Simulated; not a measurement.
A set of 12 reactions (redistribution), with CCSD(T)/CBS values in kJ/mol:

| reaction | ΔE |
| --- | --- |
| `[F][Ga]([Br])[Br]` + `[OH][Sn]([OH])([OH])[F]` → `[F][Ga]([F])[Br]` + `[OH][Sn]([OH])([OH])[Br]` | 0.7 |
| `[NH2][GeH2][Cl]` + `FC[SiH2]Br` → `[Cl][GeH2][Br]` + `N[SiH2]CF` | -12.6 |
| `COB([SiH3])Cl` + `CB[SiH](O)[SiH3]` → `CBB([SiH3])Cl` + `CO[SiH](O)[SiH3]` | 25.9 |
| `N[B]([GeH3])CF` + `O[SiH](O)/C=C/[SiH3]` → `NB([SiH3])CF` + `O[SiH](O)/C=[CH]\[GeH3]` | 14.9 |
| `[OH][GeH2][NH][SiH](O)O` + `CO[Si](F)(F)F` → `C[O][GeH2][OH]` + `O[SiH](O)N[Si](F)(F)F` | 32.3 |
| `O[Si](O)(O)N[Si](O)(O)O` + `C=C[SiH2]O` → `C=C[Si](O)(O)O` + `O[SiH2]N[Si](O)(O)O` | 6.9 |
| `C[S][SnH2][S]C` + `[SiH]S` → `C[S][SnH3]` + `CS[Si]S` | -34.0 |
| `CN(C)B(O)F` + `[SiH3][O][Ge][Cl]` → `OB(F)O[SiH3]` + `C[N](C)[Ge][Cl]` | -10.9 |
| `O[Si](O)(Cl)[SiH](F)Cl` + `C[SiH2]N[SiH3]` → `O[Si](O)(Cl)[SiH2]Cl` + `C[SiH2]N[SiH2]F` | -26.0 |
| `C#[C][Al]([F])[Cl]` + `FC(F)(F)C1=CC(C(F)(F)F)=[O+][In-]([F])([F])[O]1` → `FC(F)(F)C1=CC(C(F)(F)F)=[O+][Al-]([F])([Cl])[O]1` + `C#[C][In]([F])[F]` | -90.5 |
| `S[SiH2][SeH]` + `CS[SiH](N)[SiH3]` → `N[SiH]([SiH3])[SeH]` + `CS[SiH2]S` | -2.7 |
| `BN(C)BC` + `BC(C)(C)F` → `BC(B)(C)F` + `CBN(C)C` | 141.3 |

Calculated with an electronic-structure code (gas phase, PBE0-D4/def2-TZVP geometries, no zero-point term in ΔE). CBS: MP2 limit from def2 TZ/QZ plus the TZ coupled-cluster correction, frozen cores. This one scheme is used for every species. Double bonds are as drawn, so ΔE can hold a change between cis and trans. Functionals use def2-TZVPP. B3LYP here is the variant with VWN-RPA as its local correlation; programs differ in this. Elements past krypton have def2 core potentials. For Br, Ga, Ge, In, Se, Sn outer-core shells are correlated without core-valence functions, which leaves a few kJ/mol of doubt a bond. Scalar relativity is left out up to krypton. Each species was taken in one conformer, which may not be the lowest.

Problem. Give the mean, mean absolute and largest difference (level minus CCSD(T)/CBS, kJ/mol) for: r2SCAN-D4, PBE0-D4, B3LYP-D4, ωB97X-V, ωB97M-V, B2PLYP, PBE, PBE0, CCSD/def2-TZVPP, HF/def2-QZVPP, MP2/def2-QZVPP, SCS-MP2/def2-QZVPP, MP2/CBS(def2), CCSD/CBS(def2). (Estimate.)

Solution. The calculation gave: 
```csv
level,mean,mean absolute,largest
r2SCAN-D4,-3.5,5.0,-16.1
PBE0-D4,-3.4,5.9,-20.7
B3LYP-D4,-1.9,3.9,-12.4
ωB97X-V,-1.8,3.6,-11.9
ωB97M-V,-2.2,3.9,-13.8
B2PLYP,-1.8,2.6,-8.4
PBE,-3.9,6.9,-31.5
PBE0,-3.5,5.7,-20.6
CCSD/def2-TZVPP,-1.2,2.5,-11.7
HF/def2-QZVPP,1.2,8.6,43.1
MP2/def2-QZVPP,-1.5,1.9,-5.7
SCS-MP2/def2-QZVPP,-0.7,2.2,7.6
MP2/CBS(def2),-0.9,1.5,-3.0
CCSD/CBS(def2),0.3,1.7,6.6
```

The largest T1 diagnostic in the set is 0.017, for `C#[C][In]([F])[F]` (customary mark 0.02).

CCSD(T)/CBS is a level of theory with its own doubt, and the functionals carry their triple-zeta basis error, so these figures describe this set and don't rank the functionals.

Wall times of runs on species here (4 to 17 atoms): PBE0-D4/def2-TZVPP single point (48 runs), 1.3 to 29 s each on 2 to 11 threads, plus one NVIDIA H100 GPU for 13 of the runs; r2SCAN-D4/def2-TZVPP single point (48 runs), 1.7 to 48 s each on 2 to 11 threads, plus one NVIDIA H100 GPU for 13 of the runs; B97M-V/def2-TZVPP single point (31 runs), 2.8 to 22 s each on 2 to 11 threads, plus one NVIDIA H100 GPU for 5 of the runs; MP2/def2-QZVPP single point (46 runs), 3 to 67 s each on 2 to 11 threads, plus one NVIDIA H100 GPU for 14 of the runs; PBE0-D4/def2-TZVP relaxation (48 runs), 8.5 s to 3 min each on 2 to 11 threads, plus one NVIDIA H100 GPU for 14 of the runs; PBE0-D4/def2-TZVP vibrational analysis (29 runs), 22 s to 8.3 min each on 2 to 4 threads, plus one NVIDIA H100 GPU for 4 of the runs. They ran on various AMD EPYC, Arm Neoverse and Intel Xeon processors (where recorded). Some hosts and some GPUs were shared, and the program was a development build.
